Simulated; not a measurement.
Consider the ligand exchange at the Si–O bond: `O=CO[SiH2][NH][AlH2]` + HCl → `[AlH2][NH][SiH2]Cl` + `O=CO`.

Gas-phase electronic energies from the program, PBE0-D4/def2-TZVP geometries. CCSD(T)/CBS adds triple-zeta CCSD(T) − MP2 to the extrapolated MP2 energy (def2 sets, frozen cores). This one scheme is used for every species. DFT in def2-TZVPP. B3LYP here is the variant with VWN-RPA as its local correlation; programs differ in this. One conformer a species, not always the lowest.

`O=CO[SiH2][NH][AlH2]`:

Z-matrix (Å, degrees):
```
Si
N 1 1.704
O 1 1.706 2 113.0
H 1 1.478 2 108.9 3 -113.5
H 1 1.480 2 113.6 3 120.8
Al 2 1.787 1 129.6 3 107.8
H 2 1.014 1 113.0 3 -70.4
C 3 1.324 1 117.6 2 61.0
H 6 1.580 2 117.4 1 0.7
H 6 1.581 2 117.7 1 -179.6
O 8 1.201 3 124.5 1 -2.3
H 8 1.100 3 111.7 1 177.8
```

HCl:

Z-matrix (Å, degrees):
```
Cl
H 1 1.279
```

`[AlH2][NH][SiH2]Cl`:

```xyz
9

Al    0.369    0.908   -1.520
N    -0.523    0.387   -0.059
Si   -0.148   -0.882    1.022
Cl    0.666   -0.194    2.791
H     1.645    0.073   -1.929
H    -0.197    2.156   -2.309
H    -1.326    0.944    0.204
H    -1.354   -1.644    1.419
H     0.867   -1.747    0.382
```

`O=CO`:

Z-matrix (Å, degrees):
```
C
O 1 1.194
O 1 1.335 2 125.1
H 1 1.099 2 125.1 3 -180.0
H 3 0.969 1 107.3 2 0.0
```

CCSD(T)/CBS gives -4.3 kJ/mol.

Problem. Another level gave -5.8 kJ/mol. Which?
A. RPA@PBE/def2-TZVPP
B. PBE-QIDH/def2-TZVPP
C. PBE-D4/def2-TZVPP
D. B3LYP-D4/def2-TZVPP

Solution. D. B3LYP-D4 -5.8, PBE-QIDH -10.3, PBE-D4 -15.4, RPA@PBE/def2-TZVPP 2.3 kJ/mol.

Problem. What do rigid-rotor, harmonic-oscillator terms from PBE0-D4/def2-TZVP frequencies (298.15 K, 1 bar) make of the CCSD(T)/CBS value? (Best estimate.)

Solution. Computed: ΔZPE = +10.3 kJ/mol, ΔH = +3.4 kJ/mol, ΔS = 25 J/(mol·K), ΔG = -4.1 kJ/mol. Modes under 50 cm⁻¹ make the entropy rough.

Largest T1 diagnostic among the species: 0.016.

From BLYP to BHLYP (50 % exact exchange), in def2-TZVPP and without D4, ΔE moves by +6.2 kJ/mol. The D4 term adds +4.8 kJ/mol with B3LYP and +2.8 kJ/mol with PBE0; it sums over pairs of atoms, weighted by their polarisabilities, and B3LYP, whose exchange is more repulsive, gets the larger term.

CCSD(T)/CBS has its own doubt, a few kJ/mol and more with outer-core shells, so smaller differences from it don't rank the levels.

Wall times of runs on species here (2 to 12 atoms): PBE-D4/def2-TZVPP single point (4 runs), 0.25 to 3.8 s each; PBE0-D4/def2-TZVPP single point (4 runs), 0.2 to 4.8 s each; B3LYP-D4/def2-TZVPP single point (4 runs), 0.25 to 8 s each; PBE0-D4/def2-TZVP relaxation (4 runs), 0.65 to 58 s each; CCSD(T)/def2-TZVPP single point (4 runs), 0.25 s to 6.5 min each; PBE0-D4/def2-TZVP vibrational analysis (4 runs), 1.5 s to 4.6 min each. They ran on 2 to 4 threads of various AMD EPYC and Arm Neoverse processors (where recorded). Some hosts were shared, and the program was a development build.
